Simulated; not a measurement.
Isolated molecules relaxed with PBE0-D4/def2-TZVP; ΔE leaves out vibrations. CBS: MP2 limit from def2 TZ/QZ plus the TZ coupled-cluster correction, frozen cores. Functionals use def2-TZVPP. B3LYP here is the variant with VWN-RPA as its local correlation; programs differ in this. Elements past krypton have def2 core potentials. For Te outer-core shells are correlated without core-valence functions, which leaves a few kJ/mol of doubt a bond. Each species was taken in one conformer, which may not be the lowest.

Reaction (cleavage of the Si–Si bond): `N[Si](F)([SiH3])Cl` + `[CH3][AlH][TeH]` → `[CH3][AlH][Te][SiH3]` + `N[SiH](F)Cl`

```tsv
level	ΔE (kJ/mol)	difference from CCSD(T)/CBS
PBE-D4	-59.5	15.0
r2SCAN-D4	-67.3	7.2
PBE0-D4	-65.9	8.6
B3LYP-D4	-65.4	9.1
ωB97X-V	-67.4	7.1
ωB97M-V	-72.9	1.6
B2PLYP	-70.8	3.7
PBE	-58.2	16.3
r2SCAN	-67.1	7.4
PBE0	-64.8	9.7
B3LYP	-63.3	11.2
HF/def2-TZVPP	-76.0	-1.5
MP2/def2-TZVPP	-84.5	-10.0
SCS-MP2/def2-TZVPP	-80.1	-5.6
CCSD/def2-TZVPP	-70.1	4.4
CCSD(T)/def2-TZVPP	-70.3	4.2
HF/def2-QZVPP	-76.3	-1.8
MP2/def2-QZVPP	-87.0	-12.5
SCS-MP2/def2-QZVPP	-82.3	-7.8
HF/CBS(def2)	-76.4	-1.9
MP2/CBS(def2)	-88.6	-14.1
CCSD/CBS(def2)	-74.3	0.2
CCSD(T)/CBS	-74.5	0
```

Largest T1 diagnostic among the species: 0.011.

From PBE to PBE0 (25 % exact exchange), in def2-TZVPP and without D4, ΔE moves by −6.6 kJ/mol.

CCSD(T)/CBS has its own doubt, a few kJ/mol and more with outer-core shells, so smaller differences from it don't rank the levels.

Wall times of runs on species here (7 to 11 atoms): PBE-D4/def2-TZVPP single point (4 runs), 2.7 to 4.1 s each; r2SCAN-D4/def2-TZVPP single point (4 runs), 5.5 to 8 s each; MP2/def2-QZVPP single point (4 runs), 17 to 40 s each; PBE0-D4/def2-TZVP vibrational analysis (3 runs), 1.9 to 2.4 min each. They ran on 2 to 4 threads of Arm Neoverse V1 or Arm Neoverse V2 (where recorded). Some hosts were shared, so the times are rough. The program was a development build.
